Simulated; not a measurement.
Problem. Rf5+, configuration [Rn] 5f12 7p1 (not the ground configuration). All-electron calculation, scalar-relativistic Kohn-Sham, r2SCAN, spin-polarised, spherical densities, finite nucleus; open shells are filled with parallel spins first (spin-orbit coupling, left out, can overturn this in heavy ions); meta-GGA in the generalised Kohn-Sham scheme; Fermi nuclear charge, rms radius 5.95 fm (estimated from 0.836 A^(1/3) + 0.57 fm). Program: a radial shooting solver on a logarithmic mesh with Libxc functionals. Some entries of the table are withheld. Estimate them.

| orbital | occ. | eigenvalue (eV) | <1/r> (bohr^-1) | <r> (bohr) |
|---|---|---|---|---|
| 1s up | 1 | -157880.3 | 156.3 | 0.01124 |
| 1s down | 1 | -157880.3 | 156.3 | 0.01124 |
| 2s up | 1 | -31124.54 | 36.95 | 0.04711 |
| 2s down | 1 | -31124.53 | 36.95 | 0.04711 |
| 2p up | 3 | -24536.56 | 28.36 | 0.04576 |
| 2p down | 3 | -24536.54 | 28.36 | 0.04576 |
| 3s up | 1 | -8228.345 | 13.41 | 0.1221 |
| 3s down | 1 | -8227.781 | 13.41 | 0.1221 |
| 3p up | 3 | -6443.588 | 11.05 | 0.1294 |
| 3p down | 3 | -6442.971 | 11.06 | 0.1294 |
| 3d up | 5 | -5180.129 | 10.07 | 0.1188 |
| 3d down | 5 | -5179.648 | 10.07 | 0.1187 |
| 4s up | 1 | -2304.583 | 5.875 | 0.2613 |
| 4s down | 1 | -2304.317 | 5.873 | 0.2614 |
| 4p up | 3 | -1723.438 | 4.972 | 0.2872 |
| 4p down | 3 | -1723.286 | 4.972 | 0.2872 |
| 4d up | 5 | -1239.535 | 4.471 | 0.2967 |
| 4d down | 5 | -1239.327 | 4.470 | 0.2967 |
| 4f up | 7 | -763.9815 | 4.123 | 0.2850 |
| 4f down | 7 | -763.5121 | 4.123 | 0.2850 |
| 5s up | 1 | -602.2448 | 2.728 | 0.5268 |
| 5s down | 1 | -600.8062 | 2.732 | 0.5263 |
| 5p up | 3 | -414.6684 | 2.298 | 0.5996 |
| 5p down | 3 | -412.7647 | 2.301 | 0.5991 |
| 5d up | 5 | -244.6208 | 1.950 | 0.6845 |
| 5d down | 5 | -242.4819 | 1.952 | 0.6842 |
| 6s up | 1 | (1) | (2) | 1.109 |
| 6s down | 1 | (3) | (4) | 1.115 |
| 6p up | 3 | -96.3254 | 0.9638 | 1.350 |
| 6p down | 3 | -95.4913 | 0.9578 | 1.355 |
| 5f up | 7 | -87.0714 | (5) | 0.8826 |
| 5f down | 5 | -85.0377 | (6) | 0.8861 |
| 7p up | 1 | -38.6965 | 0.4330 | 2.914 |

Solution. 
(1) 6s up eigenvalue (eV): -145.0277
(2) 6s up <1/r> (bohr^-1): 1.211
(3) 6s down eigenvalue (eV): -143.5958
(4) 6s down <1/r> (bohr^-1): 1.203
(5) 5f up <1/r> (bohr^-1): 1.476
(6) 5f down <1/r> (bohr^-1): 1.472

Cost: the run behind this needed 0.41 s on one thread (processor not recorded).
